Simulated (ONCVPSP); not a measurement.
## Which change was made? (Lr, ONCV)

| Item | Value |
| --- | --- |
| Element | lawrencium (Lr) |
| Generator | ONCVPSP 4.0.1 |
| Type | optimised norm-conserving Vanderbilt (ONCV) |
| Functional | PBEsol |
| Relativity | scalar-relativistic |
| Frozen core | [Xe] 4f14 5d10 |
| Valence charge | 25 |
| Reference configuration | 5f14 6s2 6p6 7s1 (charge +2) |
| Partial waves | 6s+7s: rc 1.80 bohr, ncon 4, nbas 8, qcut 5.3 1/bohr, 2 projectors; 6p: rc 2.40 bohr, ncon 4, nbas 7, qcut 6.6 1/bohr, 2 projectors, debl 0.8 Ha; d scattering state at 0.31 Ha: rc 2.45 bohr, ncon 5, nbas 9, qcut 3.7 1/bohr, 2 projectors, debl 1.1 Ha; 5f: rc 1.05 bohr, ncon 3, nbas 8, qcut 13.3 1/bohr, 2 projectors, debl 1.1 Ha |
| Local potential | polynomial inside 0.80 bohr (lpopt 5, dvloc0 3 Ha) |
| Core correction | Teter function, fcfact 4, rcfact 1.1 |

In the p channel the program set the typed energies aside and used -1.701, 0.050 Ha. In the d channel the program set the typed energies aside and used 0.050, 1.150 Ha.

Cutoffs, loose and tight: the cutoffs (Ha) at which the residual kinetic energy of the hardest occupied pseudo-wave falls to 1 and 0.1 mHa per electron. They do not see the model core or the augmentation charge, which bear on the density cutoff. Test errors are all-electron minus pseudo excitation energies from the reference, over the configurations 5f14 6s2 6p6 7s2 7p1; 5f14 6s2 6p6 7s2; 5f14 6s2 6p6 7s0; 5f14 6s2 6p6 6d1 7s1 7p1; variants that change the core or the reference have their own tests. The largest error is taken over the tests solved by every variant that gives reliable tests at all, those not shown here included: 5f14 6s2 6p6 7s0; 5f14 6s2 6p6 7s2; 5f14 6s2 6p6 7s2 7p1.

The base gives: outcome: generated, projector energies reset by the program; cutoff, loose: 79 Ha; cutoff, tight: 90 Ha; bound ghosts: s, p, d; GHOST(+) flags above zero: s; largest test error (meV): -13.

Question: After one change the result is: outcome: generated, projector energies reset by the program; bound ghosts: s, p, f; GHOST(+) flags above zero: s, d, f; largest test error (meV): -14. Which change was it?
A. s: qcut 7.8; p: qcut 9.7; d: qcut 5.4; f: qcut 19.5
B. s: qcut 3.7; p: qcut 4.6; d: qcut 2.6; f: qcut 9.3
C. s: qcut 4.5; p: qcut 5.6; d: qcut 3.1; f: qcut 11.3

Answer: B. The others give: s: qcut 4.5; p: qcut 5.6; d: qcut 3.1; f: qcut 11.3 → outcome: generated, projector energies reset by the program; cutoff, loose: 167 Ha; cutoff, tight: 345 Ha; bound ghosts: s, p; GHOST(+) flags above zero: s, d, f; largest test error (meV): -14 | s: qcut 7.8; p: qcut 9.7; d: qcut 5.4; f: qcut 19.5 → outcome: generated, projector energies reset by the program; cutoff, loose: 106 Ha; cutoff, tight: 123 Ha; bound ghosts: s, p, d; GHOST(+) flags above zero: s; largest test error (meV): -13.

Time and hardware: 4 timed runs behind this needed 5.8 to 6.5 s of wall time each, on one thread (processor not recorded).
